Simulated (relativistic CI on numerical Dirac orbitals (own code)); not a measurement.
# Line list: Electric-dipole lines, Rf⁷⁶⁺

Method of calculation: Dirac-Coulomb-Breit CI, orbitals from a KLI potential per configuration, a model potential for QED, unscaled Slater integrals (own radial code, finite nucleus).

CI space (outside the closed core [Ne]): 3s2 3p6 3d10, 3s2 3p6 3d9 4s, 3s2 3p6 3d9 4p, 3s2 3p6 3d9 4d, 3s2 3p5 3d10 4s, 3s2 3p6 3d9 4f, 3s2 3p6 3d8 4s2, 3s2 3p5 3d10 4p, 3s2 3p6 3d8 4s 4p, 3s2 3p5 3d10 4d, 3s2 3p6 3d8 4s 4d, 3s2 3p6 3d9 5s, 3s2 3p6 3d8 4p2, 3s2 3p5 3d9 4s2, 3s2 3p5 3d10 4f, 3s2 3p6 3d9 5p, 3s 3p6 3d10 4s, 3s2 3p6 3d8 4p 4d, 3s2 3p6 3d9 5d, 3s2 3p5 3d9 4s 4p, 3s2 3p6 3d9 5f, 3s2 3p6 3d9 5g, 3s2 3p6 3d8 4d2, 3s 3p6 3d10 4p, 3s2 3p5 3d9 4s 4d, 3s2 3p5 3d9 4p2, 3s2 3p4 3d10 4s2, 3s2 3p6 3d9 6s, 3s 3p6 3d9 4s2, 3s2 3p5 3d10 5s, 3s 3p6 3d10 4d, 3s2 3p5 3d9 4p 4d, 3s2 3p6 3d9 6p, 3s2 3p6 3d9 6d, 3s2 3p4 3d10 4s 4p, 3s2 3p5 3d10 5p. Levels of other configurations are missing.

```csv
λ vac (nm),Lower,Upper,A (s⁻¹),gf,Branching (%)
0.22017,3s2 3p6 3d10 1S_0 [1],3s2 3p5 3d10 4d 1P°_1 [69],6.10e+14,1.33e+00,98.6
0.23395,3s2 3p6 3d10 1S_0 [1],3s2 3p6 3d9 4f 1P°_1 [60],1.79e+15,4.40e+00,99.9
0.24752,3s2 3p6 3d10 1S_0 [1],3s2 3p6 3d9 4f 1P°_1 [48],1.45e+15,3.99e+00,100.0
0.27915,3s2 3p6 3d9 4s 3D_3 [2],3s2 3p5 3d9 4s2 3F°_4 [274],1.01e+14,1.06e+00,95.2
0.51363,3s2 3p6 3d9 4p 3F°_4 [10],3s2 3p6 3d9 5d 3G_5 [103],4.62e+13,2.01e+00,90.3
0.54422,3s2 3p6 3d9 4d 3G_4 [18],3s2 3p6 3d9 5f 3H°_5 [110],8.67e+13,4.23e+00,92.4
0.56953,3s2 3p6 3d9 4d 3G_5 [27],3s2 3p6 3d9 5f 3H°_6 [116],9.37e+13,5.92e+00,99.3
0.57072,3s2 3p6 3d9 4d 3F_4 [30],3s2 3p6 3d9 5f 3G°_5 [119],7.97e+13,4.28e+00,84.8
0.62286,3s2 3p6 3d9 4f 3H°_4 [54],3s2 3p6 3d9 5g 3I_5 [173],1.61e+14,1.03e+01,96.6
0.62336,3s2 3p6 3d9 4f 3H°_5 [37],3s2 3p6 3d9 5g 3I_6 [127],1.60e+14,1.21e+01,96.5
0.62486,3s2 3p6 3d9 4f 3F°_3 [39],3s2 3p6 3d9 5g 3G_4 [131],1.14e+14,6.00e+00,68.3
0.62524,3s2 3p6 3d9 4f 3G°_4 [40],3s2 3p6 3d9 5g 3H_5 [130],1.36e+14,8.77e+00,82.0
0.62582,3s2 3p6 3d9 4f 3G°_3 [57],3s2 3p6 3d9 5g 3H_4 [176],1.43e+14,7.53e+00,86.0
0.63200,3s2 3p6 3d9 4f 3H°_6 [42],3s2 3p6 3d9 5g 3I_7 [132],1.63e+14,1.46e+01,99.7
0.63295,3s2 3p6 3d9 4f 3H°_5 [61],3s2 3p6 3d9 5g 3I_6 [178],1.63e+14,1.27e+01,99.7
0.63412,3s2 3p6 3d9 4f 3F°_4 [44],3s2 3p6 3d9 5g 3G_5 [137],1.34e+14,8.92e+00,82.3
0.63451,3s2 3p6 3d9 4f 3G°_4 [63],3s2 3p6 3d9 5g 3H_5 [180],1.51e+14,1.00e+01,92.6
0.63494,3s2 3p6 3d9 4f 3G°_5 [45],3s2 3p6 3d9 5g 3H_6 [136],1.46e+14,1.15e+01,89.9
0.63534,3s2 3p6 3d9 4f 1F°_3 [46],3s2 3p6 3d9 5g 3F_4 [135],1.25e+14,6.81e+00,76.4
1.3777,3s2 3p6 3d9 4p 3F°_3 [5],3s2 3p6 3d9 4d 3F_3 [19],7.71e+12,1.53e+00,55.9
1.3867,3s2 3p6 3d9 4p 3P°_2 [4],3s2 3p6 3d9 4d 3D_2 [17],9.03e+12,1.30e+00,86.8
1.3867,3s2 3p6 3d9 4p 3F°_2 [8],3s2 3p6 3d9 4d 3G_3 [32],1.35e+13,2.71e+00,99.5
1.3882,3s2 3p6 3d9 4p 3F°_3 [5],3s2 3p6 3d9 4d 3G_4 [18],1.34e+13,3.47e+00,99.5
1.4855,3s2 3p6 3d9 4s 3D_3 [2],3s2 3p6 3d9 4p 3D°_3 [13],6.50e+12,1.51e+00,56.2
1.4916,3s2 3p6 3d9 4s 1D_2 [3],3s2 3p6 3d9 4p 3D°_3 [13],5.06e+12,1.18e+00,43.7
1.5000,3s2 3p6 3d9 4s 3D_2 [7],3s2 3p6 3d9 4p 3F°_3 [23],1.13e+13,2.67e+00,100.0
1.5008,3s2 3p6 3d9 4s 3D_3 [2],3s2 3p6 3d9 4p 3F°_4 [10],1.13e+13,3.42e+00,100.0
1.5028,3s2 3p5 3d10 4s 3P°_2 [14],3s2 3p5 3d10 4p 3D_3 [52],1.14e+13,2.69e+00,60.2
1.5039,3s2 3p6 3d9 4s 1D_2 [3],3s2 3p6 3d9 4p 1D°_2 [11],8.36e+12,1.42e+00,83.4
3.3337,3s2 3p6 3d9 4p 3F°_4 [10],3s2 3p6 3d9 4d 3G_5 [27],1.30e+12,2.38e+00,99.4
```

Terms are leading LS components. Brackets give the number of a level in order of energy, since labels repeat. The list gives strong lines, with weight on those to low levels, without lines whose two gauges differ by over a factor of 2.5, among the lowest 400 of 2323 levels, so that lines to higher ones, which can be the strongest, are missing. Levels whose partners in the same complex of configurations lie outside the list can be far off, and so can their lines. Rates are taken at the computed energies, electric ones in the length gauge.

At this charge energies of transitions that change n are usually good to better than 1 %, and those within a shell (Δn = 0) to a few per cent.

**Question.** From the table, what is the radiative lifetime of 3s2 3p6 3d9 4p 3D°_3?

**Answer.** The listed rates from this level add up to about 1.16e+13 s⁻¹, 100 % of its decay; with all channels τ = 8.65e-14 s.

LS names give the leading component of a level, which can be under half, so a name can repeat, a term be missing and a line seem to break the LS rules.

Run time: the calculation behind this took 4.3 s (wall time) on one thread (processor not recorded).
